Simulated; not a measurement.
Program: an electronic-structure code. Geometries: PBE0-D4/def2-TZVP. ΔE: electronic, gas phase. CBS: MP2 limit from def2 TZ/QZ plus the TZ coupled-cluster correction, frozen cores. This one scheme is used for every species. For Se outer-core shells are correlated without core-valence functions, which leaves a few kJ/mol of doubt a bond. Scalar relativity is left out up to krypton. One conformer a species, not always the lowest.

Consider the ligand exchange at the Si–N bond: `C[Si]1(N)CO1` + H₂Se → `C[Si]1([SeH])CO1` + NH₃.

```csv
species,CCSD(T)/CBS(def2) energy (Eh)
`C[Si]1(N)CO1`,-499.31155
H₂Se,-2401.89790
`C[Si]1([SeH])CO1`,-2844.70272
NH₃,-56.50880
```

(1) Work out ΔE.

Largest T1 diagnostic among the species: 0.012.

## Answers

(1) ΔE = (-2844.70272) + (-56.50880) − (-499.31155) − (-2401.89790) = -0.00207 Eh = -1.3 kcal/mol.

In def2-TZVPP, CCSD(T) changes the Hartree–Fock value by −3.5 kcal/mol (the triples alone add −0.9 kcal/mol) and MP2 changes it by −4.7 kcal/mol. From PBE to PBE0 (25 % exact exchange), in def2-TZVPP and without D4, ΔE moves by +0.9 kcal/mol. The D4 term adds −1.0 kcal/mol with B3LYP and −0.5 kcal/mol with PBE0; it sums over pairs of atoms, weighted by their polarisabilities, and B3LYP, whose exchange is more repulsive, gets the larger term.

B3LYP here is the variant with VWN-RPA as its local correlation; programs differ in this.

Wall times of runs on species here (3 to 12 atoms): PBE0-D4/def2-TZVPP single point (4 runs), 0.46 to 16 s each; CCSD(T)/def2-TZVPP single point (4 runs), 1.4 s to 7 min each. They ran on 2 to 4 threads of various AMD EPYC, Arm Neoverse and Intel Xeon processors. The hosts were shared, and the program was a development build.
